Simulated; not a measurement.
`CCBS[SiH3]`. Total charge 0; spin multiplicity 1.

| atom | x (Å) | y (Å) | z (Å) |
| --- | --- | --- | --- |
| C1 | 0.500 | 0.871 | -2.273 |
| C2 | 1.125 | 0.642 | -0.897 |
| B3 | 0.127 | 0.099 | 0.172 |
| S4 | 0.630 | -1.176 | 1.328 |
| Si5 | -1.172 | -1.315 | 2.490 |
| H6 | 1.209 | 1.332 | -2.964 |
| H7 | -0.375 | 1.522 | -2.206 |
| H8 | 0.171 | -0.071 | -2.720 |
| H9 | 2.025 | 0.024 | -0.975 |
| H10 | 1.467 | 1.610 | -0.498 |
| H11 | -0.985 | 0.543 | 0.250 |
| H12 | -1.459 | -0.021 | 3.155 |
| H13 | -0.949 | -2.365 | 3.515 |
| H14 | -2.314 | -1.695 | 1.623 |

List the harmonic frequencies (cm⁻¹, unscaled) at PBE0-D4/def2-TZVP. (An estimate is asked.)

Computed: 46, 84, 89, 115, 215, 279, 323, 515, 614, 626, 638, 801, 813, 909, 926, 941, 945, 971, 1031, 1070, 1140, 1249, 1334, 1403, 1433, 1492, 1499, 2233, 2245, 2245, 2582, 2997, 3047, 3075, 3118, 3123.

Is this a minimum?

Yes, all 36 modes are real.

Give the ideal-gas thermochemistry at 298.15 K and 1 bar (rigid rotor, harmonic oscillator; point group C1, symmetry number 1).

Zero-point energy 276.1 kJ/mol; H(298) − E = 300.8 kJ/mol; entropy 382.0 J/(mol·K), of which translation 166.8, rotation 116.3, vibration 99.0; G(298) − E = 186.9 kJ/mol. Modes under 100 cm⁻¹ are hindered rotations or soft bends, so the harmonic entropy is rough.

Wall times of runs on this molecule (14 atoms): PBE0-D4/def2-TZVP relaxation, 47 s; PBE0-D4/def2-TZVP vibrational analysis, 2.7 min. They ran on 4 threads of Arm Neoverse V1 (where recorded). Some hosts were shared with other jobs. The program was a development build.
